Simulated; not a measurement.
Reactions of `CC(N)CN`.

Computed with an electronic-structure code on PBE0-D4/def2-TZVP structures; ΔE is electronic, products minus reactants. CCSD(T)/CBS adds triple-zeta CCSD(T) − MP2 to the extrapolated MP2 energy (def2 sets, frozen cores). This one scheme is used for every species. For Ge, Se outer-core shells are correlated without core-valence functions, which leaves a few kJ/mol of doubt a bond. Scalar relativity is left out up to krypton. Each species was taken in one conformer, which may not be the lowest.

| reaction | MP2/CBS(def2) (kJ/mol) | CCSD(T)/CBS(def2) (kJ/mol) |
| --- | --- | --- |
| `CC(N)CN` + H–F → `CC(N)F` + CH₃NH₂ | 25 | 16 |
| `CC(N)CN` + `NBO` → `NBOCN` + `CCN` | 55 | 49 |
| `CC(N)CN` + `OC(O)[SeH]` → `COC(O)[SeH]` + `NCCN` | 61 | 55 |
| `CC(N)CN` + `OBS` → `CSBO` + `NCCN` | 27 | 27 |
| `CC(N)CN` + NH₃ → `CC(N)N` + CH₃NH₂ | 35 | 32 |
| `CC(N)CN` + `[AlH3]` → `C[CH]([AlH2])CN` + NH₃ | -46 | -41 |
| `CC(N)CN` + H₂ → `CCCN` + NH₃ | -78 | -81 |
| `CC(N)CN` + `[OH][GeH3]` → `NC[O][GeH3]` + `CCN` | 40 | 35 |

Largest T1 diagnostic: 0.013, for `OBS`.

Wall-clock times of runs on species here: PBE0-D4/def2-TZVP vibrational analysis (18 runs), 0.15 s to 3.5 min each. They ran on 2 to 4 threads of various AMD EPYC, Arm Neoverse and Intel Xeon processors (where recorded). Some shared hosts; development build.
